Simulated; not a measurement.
A set of 12 reactions (substitution), with CCSD(T)/CBS values in kJ/mol:

```csv
reaction,ΔE
`[NH2][InH][CH2][SeH]` + NH₃ → `N[CH2][InH][NH2]` + H₂Se,61.9
`CC1=CC(C)=[O+][B-](C)(F)O1` + `[OH][Al]([OH])[F]` → `CC1=CC(C)=[O+][Al-]([OH])([F])[O]1` + `CB(O)F`,-120.8
`CCCBr` + `PS` → `CSP` + `CCBr`,9.4
`C[O][Mo](=[O])(=[O])[OH]` + `[Na][SH]` → `C[S][Na]` + `[O]=[Mo](=[O])([OH])[OH]`,-3.8
`C[SiH2]OCF` + NH₃ → `C[SiH2]OCN` + H–F,11.4
`O=C(O)c1cccc(O)c1` + CH₃OH → `COc1cccc(C(=O)O)c1` + H₂O,-18.5
`CC[O][SbH][SiH3]` + `[OH][SbH][SiH3]` → `C[O][SbH][SiH3]` + `C[O][SbH][SiH3]`,71.2
`C[SiH2]OCF` + `OB(O)[TeH]` → `C[Te]B(O)O` + `FCO[SiH3]`,35.7
`C[SiH2]OCF` + `CS[SiH2]O` → `CO[SiH2]SC` + `FCO[SiH3]`,105.7
`CCO[SiH2]C` + `O[Si](O)(F)S` → `CS[Si](O)(O)F` + `CO[SiH2]C`,27.7
`CCBC[SiH3]` + H–F → `CCBCF` + SiH₄,112.8
`[CH3][GeH]1[SiH2][B]1F` + `CC(N)O` → `CNC(C)O` + `F[B]1[SiH2][GeH2]1`,64.6
```

Isolated molecules relaxed with PBE0-D4/def2-TZVP; ΔE leaves out vibrations. CBS: MP2 limit from def2 TZ/QZ plus the TZ coupled-cluster correction, frozen cores. This one scheme is used for every species. Functionals use def2-TZVPP. B3LYP here is the variant with VWN-RPA as its local correlation; programs differ in this. Elements past krypton have def2 core potentials. For Br, Ge, In, Mo, Na, Sb, Se, Te outer-core shells are correlated without core-valence functions, which leaves a few kJ/mol of doubt a bond. Scalar relativity is left out up to krypton. Each species was taken in one conformer, which may not be the lowest.

Give the mean, mean absolute and largest difference (level minus CCSD(T)/CBS, kJ/mol) for: r2SCAN-D4, PBE0-D4, ωB97M-V, B2PLYP, PBE, PBE0, B3LYP, MP2/def2-TZVPP, SCS-MP2/def2-TZVPP, CCSD/def2-TZVPP, CCSD(T)/def2-TZVPP, MP2/def2-QZVPP, SCS-MP2/def2-QZVPP, CCSD/CBS(def2). (An estimate is asked.)

The program gave:
```json
{"level": "r2SCAN-D4", "mean": "-0.5", "mean absolute": "5.6", "largest": "-13.6"}
{"level": "PBE0-D4", "mean": "-1.2", "mean absolute": "4.0", "largest": "-9.8"}
{"level": "ωB97M-V", "mean": "-0.6", "mean absolute": "4.4", "largest": "-13.5"}
{"level": "B2PLYP", "mean": "-1.7", "mean absolute": "5.2", "largest": "-17.6"}
{"level": "PBE", "mean": "-2.1", "mean absolute": "6.9", "largest": "-19.7"}
{"level": "PBE0", "mean": "-1.1", "mean absolute": "5.2", "largest": "-14.0"}
{"level": "B3LYP", "mean": "-3.7", "mean absolute": "9.3", "largest": "-30.4"}
{"level": "MP2/def2-TZVPP", "mean": "2.2", "mean absolute": "3.2", "largest": "9.2"}
{"level": "SCS-MP2/def2-TZVPP", "mean": "-0.3", "mean absolute": "2.5", "largest": "-5.6"}
{"level": "CCSD/def2-TZVPP", "mean": "-0.1", "mean absolute": "3.9", "largest": "-9.0"}
{"level": "CCSD(T)/def2-TZVPP", "mean": "0.3", "mean absolute": "2.9", "largest": "-5.4"}
{"level": "MP2/def2-QZVPP", "mean": "1.9", "mean absolute": "4.2", "largest": "12.1"}
{"level": "SCS-MP2/def2-QZVPP", "mean": "-0.5", "mean absolute": "1.4", "largest": "-3.5"}
{"level": "CCSD/CBS(def2)", "mean": "-0.4", "mean absolute": "1.6", "largest": "-4.6"}
```

The largest T1 diagnostic in the set is 0.025, for `[O]=[Mo](=[O])([OH])[OH]` (customary mark 0.02).

CCSD(T)/CBS is a level of theory with its own doubt, and the functionals carry their triple-zeta basis error, so these figures describe this set and don't rank the functionals.

Wall-clock times of runs on species here (2 to 20 atoms): PBE0-D4/def2-TZVPP single point (42 runs), 0.15 to 12 s each on 2 to 4 threads, plus one NVIDIA H100 GPU for 6 of the runs; B97M-V/def2-TZVPP single point (39 runs), 0.45 to 14 s each on 2 to 4 threads, plus one NVIDIA H100 GPU for 5 of the runs; CCSD(T)/def2-QZVPP single point (8 runs), 0.75 to 87 s each on 2 threads; MP2/def2-QZVPP single point (34 runs), 4.8 to 47 s each on 2 to 4 threads, plus one NVIDIA H100 GPU for 6 of the runs; PBE0-D4/def2-TZVP relaxation (42 runs), 0.76 s to 1.9 min each on 2 to 4 threads, plus one NVIDIA H100 GPU for 6 of the runs; PBE0-D4/def2-TZVP vibrational analysis (36 runs), 0.8 s to 5.3 min each on 2 to 4 threads, plus one NVIDIA H100 GPU for 2 of the runs. They ran on various AMD EPYC, Arm Neoverse and Intel Xeon processors (where recorded). Some hosts and some GPUs were shared, and the program was a development build.
